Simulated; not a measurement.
In(NCMe)H3 (C₂H₆InN), relaxed as a singlet with RKS PBE-D4/def2-SVP, starting from the GFN2-xTB geometry. Force threshold 0.02 eV/Å.

In the def2 sets In takes a core potential; there is no spin–orbit coupling.

Start:

```xyz
10

C    -0.1897    0.6742    0.4693
C    -0.4920    1.8163    1.2676
In    0.5545   -2.0367   -1.4212
N     0.0529   -0.2435   -0.1710
H    -1.5702    1.9740    1.2848
H    -0.0039    2.6948    0.8461
H    -0.1331    1.6551    2.2840
H     2.2180   -1.9726   -1.1600
H    -0.0684   -1.4274   -2.8636
H    -0.3679   -3.1341   -0.5361
```

Task: Estimate the energy that the relaxation releases and the steps that it takes.

Result: 21.3 kJ/mol, in 5 steps; 9.5 s on 2 threads of Arm Neoverse V1 on a shared host. No frequencies were taken in this run, so the end may be a saddle point.

Task: Does the start keep its bonding and symmetry?

Result: By distances, no bond broke or formed. The bond that changes most is In3–N4, from 2.24 to 2.44 Å (atoms count from 1). Point group C3 at the start, C3 at the end, both within 0.05 Å.

Task: Predict the relaxed structure.

Result: 
```csv
atom,x (Å),y (Å),z (Å)
C1,-0.2030,0.7294,0.5083
C2,-0.5131,1.8922,1.3207
In3,0.5857,-2.1541,-1.5033
N4,0.0463,-0.2049,-0.1438
H5,-1.6081,2.0604,1.3440
H6,-0.0223,2.7927,0.9008
H7,-0.1529,1.7399,2.3575
H8,2.3126,-2.0728,-1.2212
H9,-0.0665,-1.5032,-2.9929
H10,-0.3787,-3.2797,-0.5700
```
Bond lengths: 1 × C–C 1.45 Å; 1 × C–N 1.17 Å; 1 × In–N 2.44 Å; 3 × H–In 1.75 Å; 3 × C–H 1.11 Å.
